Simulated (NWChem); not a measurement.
|  | SMILES | formula | geometry optimised at |
|---|---|---|---|
| A | [Sr]([F])[F] | SrF2 | PBE0/def2-SVP |
| B | [Si@@H](Cl)(CN)F | CH5ClFNSi | B3LYP/6-31G* (spherical d) |
| C | [Br][Sn]([Br])([Br])[Br] | SnBr4 | PBE0/def2-SVP |
| D | [CH3][Re](=[O])(=[O])=[O] | CH3O3Re | PBE-D3(BJ)/def2-SVP |

Problem. Rank by dipole moment, lowest first, as NWChem gives it at Hartree-Fock/def2-SVP; def2 core potentials past Kr. Flexible species stand in one conformer each, which need not be the lowest.

Solution. C (0.00 D), B (1.60 D), D (4.04 D), A (6.66 D)
